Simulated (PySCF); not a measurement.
C5H5Ga, neutral, multiplicity 1. Atoms are numbered in the order given.

```xyz
11

Ga     0.0000     0.0000    -1.1223
C     -0.7113     0.9791     0.9931
C      0.7113     0.9791     0.9931
C      1.1510    -0.3740     0.9931
C      0.0000    -1.2102     0.9931
C     -1.1510    -0.3740     0.9931
H     -1.3516     1.8604     0.9993
H      1.3516     1.8604     0.9993
H      2.1870    -0.7106     0.9993
H      0.0000    -2.2995     0.9993
H     -2.1870    -0.7106     0.9993
```

Geometry: TPSSh-D3(BJ)/def2-SVP. The isomer is the one that the SMILES or the coordinates give; other isomers of the formula were not compared.

Computed with PBE/def2-TZVP (PySCF).

Atomic charges (e):

```json
[
 {"atom": "Ga1", "IAO": "0.20", "Löwdin": "0.22"},
 {"atom": "C2", "IAO": "-0.20", "Löwdin": "-0.19"},
 {"atom": "C3", "IAO": "-0.20", "Löwdin": "-0.19"},
 {"atom": "C4", "IAO": "-0.20", "Löwdin": "-0.19"},
 {"atom": "C5", "IAO": "-0.20", "Löwdin": "-0.19"},
 {"atom": "C6", "IAO": "-0.20", "Löwdin": "-0.19"},
 {"atom": "H7", "IAO": "0.16", "Löwdin": "0.14"},
 {"atom": "H8", "IAO": "0.16", "Löwdin": "0.14"},
 {"atom": "H9", "IAO": "0.16", "Löwdin": "0.14"},
 {"atom": "H10", "IAO": "0.16", "Löwdin": "0.14"},
 {"atom": "H11", "IAO": "0.16", "Löwdin": "0.14"}
]
```
